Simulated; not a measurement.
Problem. The hassium ion Hs1.5+, 106.5 electrons, occupied as [Rn] 5f14 7s(up 0.5, down 0.5) 6d(up 2.75, down 2.75) (fractional occupations, a model configuration). Calculated with a radial shooting solver on a logarithmic mesh with Libxc functionals: scalar-relativistic Kohn-Sham, LDA (Slater exchange, Perdew-Wang correlation), spin-polarised, spherical densities, finite nucleus; Fermi nuclear charge, rms radius 5.97 fm (estimated from 0.836 A^(1/3) + 0.57 fm). Some entries of the table are withheld. Estimate them.

| orbital | occ. | eigenvalue (Ry) | <1/r> (bohr^-1) |
|---|---|---|---|
| 1s | 2 | (1) | 170.4 |
| 2s | 2 | -2558.215 | 40.27 |
| 2p | 6 | -1972.457 | 29.84 |
| 3s | 2 | (2) | 14.49 |
| 3p | 6 | -521.6961 | 11.65 |
| 3d | 10 | -418.4325 | 10.55 |
| 4s | 2 | -190.0989 | 6.350 |
| 4p | 6 | -139.1373 | 5.265 |
| 4d | 10 | -99.82870 | 4.725 |
| 4f | 14 | -62.18124 | 4.376 |
| 5s | 2 | -47.90707 | 2.995 |
| 5p | 6 | -31.08723 | 2.481 |
| 5d | 10 | -17.04098 | 2.106 |
| 6s | 2 | -8.72447 | 1.321 |
| 6p | 6 | -4.48782 | 1.013 |
| 5f | 14 | -4.17371 | 1.629 |
| 7s | 1 | -1.44252 | 0.4935 |
| 6d | 5.5 | (3) | 0.6608 |

Solution. 
(1) 1s eigenvalue (Ry): -12789.79
(2) 3s eigenvalue (Ry): -678.8900
(3) 6d eigenvalue (Ry): -1.33695

Run time: the calculation behind this needed 0.31 s (wall time) on one thread (processor not recorded).
